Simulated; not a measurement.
## What each rung costs, and what it gives

Saddle point of CH$_{9}$NOSi, singlet (SiNH₅O ([NH2][SiH2][OH]) + CH₄ → CH₆OSi ([CH3][SiH2][OH]) + NH₃; bonds formed: Si1–C7, N2–H6; bonds broken: Si1–N2, H6–C7), PBE0-D4/def2-TZVP structure:

```csv
atom,x (Å),y (Å),z (Å)
Si1,0.2477,0.7984,0.0561
N2,-1.0467,-0.2738,0.8768
H3,1.5447,0.6189,0.7410
H4,-0.0542,1.0889,-1.3712
O5,-0.1304,2.2937,0.7378
H6,-0.3803,-1.0135,0.2387
C7,0.7227,-1.2836,-0.8037
H8,-1.9992,-0.1590,0.5538
H9,-1.0246,-0.2954,1.8890
H10,-0.6909,2.8649,0.2124
H11,1.1537,-2.1108,-0.2224
H12,1.5693,-0.8167,-1.3177
H13,0.0882,-1.7120,-1.5905
```

Barriers are electronic and count from the start structure reached by relaxing down the imaginary mode.

Program: an electronic-structure code. Basis: as named in each row. Cores are frozen in the correlated methods. B3LYP uses VWN-RPA correlation. Extrapolation: Hartree–Fock as exp(−7.88 √X), correlation as X^−2.97.

Times are rough, for one single point on 4 threads of a shared host (Intel Xeon).

The estimate by CCSD(T) at an estimated basis limit (MP2 extrapolated from triple and quadruple zeta, plus CCSD(T) − MP2 in triple zeta) is 270.8 kJ/mol.

```tsv
method	basis	time (s)	barrier (kJ/mol)	method less estimate
HF	STO-3G	under 1	401.7	130.9
PBE-D4	STO-3G	under 1	228.8	-41.9
SPW92	def2-SVP	1	185.4	-85.4
B3LYP-D4	6-31G	2	261.1	-9.7
PBE-D4	def2-SVP	2	221.5	-49.2
PBE0-D4	def2-SVP	2	239.7	-31.0
SPW92	def2-TZVPP	3	196.0	-74.8
BLYP-D4	def2-TZVPP	4	258.4	-12.4
PBE-D4	def2-TZVPP	4	231.4	-39.4
PBE0-D4	def2-TZVPP	6	247.8	-23.0
wB97M-V	def2-SVP	6	251.3	-19.4
r2SCAN-D4	def2-TZVPP	6	250.0	-20.8
BHLYP-D4	def2-TZVPP	8	290.8	20.0
B3LYP-D4	def2-TZVPP	8	270.0	-0.7
CCSD(T)	def2-SVP	8	281.5	10.7
RPA on PBE	def2-TZVPP	10	271.0	0.2
CAM-B3LYP-D4	def2-TZVPP	10	274.7	4.0
r2SCAN0-D4	def2-TZVPP	10	259.8	-11.0
B97M-V	def2-TZVPP	12	269.4	-1.3
B2PLYP	def2-TZVPP	15	276.8	6.0
PBE-QIDH	def2-TZVPP	15	262.2	-8.6
wB97X-V	def2-TZVPP	16	269.0	-1.8
wB97M-V	def2-TZVPP	17	263.0	-7.8
MP2	def2-QZVPP	50	266.1	-4.7
CCSD(T)	def2-TZVPP	170	271.3	0.6
```

All methods are single points on the PBE0-D4 structures.

T1 diagnostic: at most 0.011.

Labels in which every atom is bracketed show which atoms are joined, not bond orders.
